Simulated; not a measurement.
All-electron atom: neutral promethium in [Xe] 4f5 6s1.75 7s0.25 (fractional occupations, a model configuration).

All-electron calculation, Dirac Kohn-Sham, PW91, spin-unpolarised, spherical densities, finite nucleus; open shells are shared between the two j in proportion to 2j + 1; Fermi nuclear charge, rms radius 4.962 fm. Program: a radial shooting solver on a logarithmic mesh with Libxc functionals.

Energy parts (hartree):
total: -10027.7208
kinetic: 10841.9273
electron-nucleus: -24531.0739
Hartree: 3892.3016
exchange-correlation: -230.8759

Orbitals (lengths in bohr, moments of r in powers of bohr):
orbital     occ.  eigenvalue (hartree)      <r^4>    <1/r>
1s1/2          2             -1652.979  1.417e-06    67.42
2s1/2          2             -268.6651  0.0002288    15.99
2p1/2          2             -254.4524  0.0001427    15.97
2p3/2          4             -233.8575  0.0001824    14.30
3s1/2          2             -58.60860   0.009088    5.803
3p1/2          2             -52.50974   0.008353    5.718
3p3/2          4             -48.36881    0.01005    5.297
3d3/2          4             -37.75849   0.007464    5.169
3d5/2          6             -36.86106   0.007905    5.063
4s1/2          2             -11.67567     0.2293    2.415
4p1/2          2              -9.35484     0.2653    2.309
4p3/2          4              -8.45040     0.3186    2.168
4d3/2          4              -4.63179     0.4782    1.947
4d5/2          6              -4.47106     0.5077    1.912
4f5/2    2.14286              -0.12099      9.720    1.311
4f7/2    2.85714              -0.10371      11.45    1.292
5s1/2          2              -1.56881      8.136   0.9229
5p1/2          2              -0.94944      14.26   0.8082
5p3/2          4              -0.82905      18.05   0.7573
6s1/2       1.75              -0.15282      670.0   0.2941
6p1/2          0              -0.06700       2451   0.2195
6p3/2          0              -0.05972       3177   0.2065
7s1/2       0.25              -0.02229      58190  0.09257

The highest occupied level is 7s1/2 at -0.607 eV. The configuration is held as typed, so some empty levels lie below it. Summed over all electrons, <r^2> = 128.3 bohr^2, which gives a Langevin (diamagnetic) susceptibility term of -102 x 10^-6 cm^3/mol.

Run time: the run behind this took 0.27 s of wall time on one thread (processor not recorded).
